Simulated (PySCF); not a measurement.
Be(Br)(iPr) (C₃H₇BeBr), SMILES [Br][Be][CH](C)C.

The structure is a stationary point at PBE0-D3(BJ)/def2-SVP. The values are those of a single conformer.

Two levels are set side by side: PBE/def2-TZVP (PySCF) and PBE0/def2-TZVP (PySCF). Same geometry, gas phase. Differences are taken from unrounded values.

```json
[
 {"quantity": "orbital gap (eV)", "PBE": "5.36"},
 {"quantity": "highest occupied level (eV)", "PBE": "-6.35"},
 {"quantity": "lowest empty level (eV)", "PBE": "-0.99"},
 {"quantity": "dipole moment (D)", "PBE": "0.94"},
 {"quantity": "mean polarisability (bohr³)", "PBE": "73.4"}
]
```

Question: These are the PBE values. What does PBE0 give? (The exact figures need the calculation; the answer reports its results.)

Answer: 
| quantity | PBE0 | PBE minus PBE0 |
|---|---|---|
| orbital gap (eV) | 7.44 | -2.08 |
| highest occupied level (eV) | -7.65 | 1.30 |
| lowest empty level (eV) | -0.21 | -0.78 |
| dipole moment (D) | 1.06 | -0.12 |
| mean polarisability (bohr³) | 70.4 | 3.0 |

PBE's occupied levels lie high since its potential decays too fast outside the molecule; exact exchange lowers them and widens the gap. PBE's more diffuse valence density responds more strongly to a field. Differences between two approximate levels are no errors against the true value.

Rough cost on one machine, each run with all the roots and properties that it gave: PBE0 against PBE within a factor of 2.
